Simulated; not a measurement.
Reaction (ligand exchange at the Si–C bond): `CC(N)[SiH2]F` + `N[SiH](O)F` → `O[SiH](F)N[SiH2]F` + `CCN`

Gas-phase electronic energies from the program, PBE0-D4/def2-TZVP geometries. CCSD(T)/CBS is the MP2 limit (def2-TZVPP, def2-QZVPP) plus CCSD(T) − MP2 in def2-TZVPP, frozen cores. This one scheme is used for every species. Functionals use def2-TZVPP. B3LYP here is the variant with VWN-RPA as its local correlation; programs differ in this. Each species was taken in one conformer, which may not be the lowest.

`CC(N)[SiH2]F`:

Z-matrix (Å, degrees):
```
C
C 1 1.520
H 1 1.093 2 110.1
H 1 1.095 2 111.3 3 -119.2
H 1 1.093 2 111.6 3 120.5
N 2 1.468 1 109.8 3 54.4
Si 2 1.880 1 111.8 3 179.0
H 2 1.097 1 108.2 3 -62.0
H 6 1.013 2 111.1 1 179.9
H 6 1.015 2 110.5 1 61.4
F 7 1.608 2 107.9 1 -176.0
H 7 1.488 2 109.6 1 -59.6
H 7 1.488 2 114.4 1 64.9
```

`N[SiH](O)F`:

```xyz
8

N    -0.844    0.665   -0.502
Si    0.572   -0.006    0.155
O     0.226   -1.335    1.030
F     1.482   -0.329   -1.115
H    -0.809    1.203   -1.352
H    -1.619    0.935    0.080
H     1.381    0.831    1.059
H    -0.388   -1.963    0.644
```

`O[SiH](F)N[SiH2]F`:

Cartesian coordinates in Å:
```
O 1.219 2.108 0.712
Si 0.310 1.271 -0.351
F 0.883 1.727 -1.760
N 0.457 -0.422 -0.148
Si -0.787 -1.590 -0.009
F -1.134 -1.893 1.524
H 1.126 1.899 1.642
H -1.126 1.603 -0.303
H 1.403 -0.778 -0.086
H -0.334 -2.871 -0.591
H -2.016 -1.056 -0.630
```

`CCN`:

Cartesian coordinates in Å:
```
C 0.874 0.050 0.619
C -0.539 -0.314 0.190
N -0.945 0.169 -1.120
H 1.106 -0.347 1.612
H 1.005 1.136 0.655
H 1.612 -0.351 -0.082
H -1.256 0.067 0.924
H -0.656 -1.402 0.195
H -0.322 -0.187 -1.835
H -0.880 1.179 -1.158
```

CCSD(T)/CBS gives -87.7 kJ/mol.

(1) Another level gave -74.2 kJ/mol. Which?
A. B3LYP-D4/def2-TZVPP
B. LDA (SPW92)/def2-TZVPP
C. HF/def2-TZVPP
D. revPBE/def2-TZVPP

Largest T1 diagnostic among the species: 0.012.

Results:

(1) B. LDA (SPW92) -74.2, revPBE -78.7, B3LYP-D4 -85.6, HF/def2-TZVPP -103.2 kJ/mol.

From r2SCAN to r2SCAN0 (25 % exact exchange), in def2-TZVPP and without D4, ΔE moves by −3.4 kJ/mol. In def2-TZVPP, CCSD(T) changes the Hartree–Fock value by +14.7 kJ/mol (the triples alone add +2.0 kJ/mol) and MP2 changes it by +14.2 kJ/mol. Leaving LDA and LC-ωPBE aside and taking each functional with its dispersion term where it has one, the values, not all of them listed here, spread over 18.6 kJ/mol, from BHLYP-D4 to revPBE-D4. LDA lies +3.1 kJ/mol from PBE without D4.

CCSD(T)/CBS has its own doubt, a few kJ/mol and more with outer-core shells, so smaller differences from it don't rank the levels.

Wall times of runs on species here (8 to 13 atoms): PBE-D4/def2-TZVPP single point (4 runs), 1.2 to 3 s each on 2 to 4 threads, plus one NVIDIA H100 GPU for one of the runs; LC-wPBE/def2-TZVPP single point (3 runs), 2 to 2.7 s each on 2 to 4 threads, plus one NVIDIA H100 GPU for one of the runs; BHLYP-D4/def2-TZVPP single point (4 runs), 1.1 to 2.5 s each on 2 to 4 threads, plus one NVIDIA H100 GPU for one of the runs; MP2/def2-QZVPP single point (3 runs), 3.3 to 20 s each on 2 to 4 threads, plus one NVIDIA H100 GPU for one of the runs; CCSD(T)/def2-QZVPP single point, 13 s on one NVIDIA H100 GPU, with 2 threads; PBE0-D4/def2-TZVP vibrational analysis (3 runs), 47 s to 2.2 min each on 2 to 4 threads. They ran on AMD EPYC 7R13 or Intel Xeon Platinum 8488C (where recorded). Some hosts and some GPUs were shared, and the program was a development build.
